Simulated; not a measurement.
Species: Fr2+. Configuration: [Hg] 6p5 (the NIST ground configuration).

Calculated with a radial shooting solver on a logarithmic mesh with Libxc functionals: scalar-relativistic Kohn-Sham, LDA (Slater exchange, Perdew-Wang correlation), spin-polarised, spherical densities, finite nucleus; open shells are filled with parallel spins first (spin-orbit coupling, left out, can overturn this in heavy ions); Fermi nuclear charge, rms radius 5.6951 fm.

Energy parts (hartree):
| part | energy |
|---|---|
| total | -24234.9703 |
| kinetic | 27868.8111 |
| electron-nucleus | -60811.7720 |
| Hartree | 9122.8557 |
| exchange-correlation | -414.8650 |

Orbitals (lengths in bohr, moments of r in powers of bohr; r(90%) holds 90 % of the orbital's charge):
| orbital | occ. | eigenvalue (hartree) | r(90%) |
|---|---|---|---|
| 1s up | 1 | -3720.813 | 0.0273 |
| 1s down | 1 | -3720.812 | 0.0273 |
| 2s up | 1 | -681.3053 | 0.0970 |
| 2s down | 1 | -681.3048 | 0.0970 |
| 2p up | 3 | -576.5505 | 0.0935 |
| 2p down | 3 | -576.5497 | 0.0935 |
| 3s up | 1 | -168.5070 | 0.236 |
| 3s down | 1 | -168.5063 | 0.236 |
| 3p up | 3 | -138.9695 | 0.245 |
| 3p down | 3 | -138.9688 | 0.245 |
| 3d up | 5 | -110.9990 | 0.230 |
| 3d down | 5 | -110.9983 | 0.230 |
| 4s up | 1 | -41.18928 | 0.502 |
| 4s down | 1 | -41.18819 | 0.502 |
| 4p up | 3 | -31.51402 | 0.543 |
| 4p down | 3 | -31.51284 | 0.543 |
| 4d up | 5 | -21.00432 | 0.581 |
| 4d down | 5 | -21.00304 | 0.581 |
| 4f up | 7 | -9.58736 | 0.622 |
| 4f down | 7 | -9.58600 | 0.622 |
| 5s up | 1 | -8.74558 | 1.06 |
| 5s down | 1 | -8.74269 | 1.06 |
| 5p up | 3 | -5.87501 | 1.21 |
| 5p down | 3 | -5.87175 | 1.21 |
| 5d up | 5 | -2.71760 | 1.52 |
| 5d down | 5 | -2.71178 | 1.52 |
| 6s up | 1 | -1.63202 | 2.47 |
| 6s down | 1 | -1.61198 | 2.47 |
| 6p up | 3 | -1.00411 | 3.09 |
| 6p down | 2 | -0.98252 | 3.11 |

The highest occupied level is 6p down at -26.736 eV. Summed over all electrons, <r^2> = 56.95 bohr^2, which gives a Langevin (diamagnetic) susceptibility term of -45.1 x 10^-6 cm^3/mol.

Timing: the run behind this took 0.32 s (wall time) on one thread (processor not recorded).
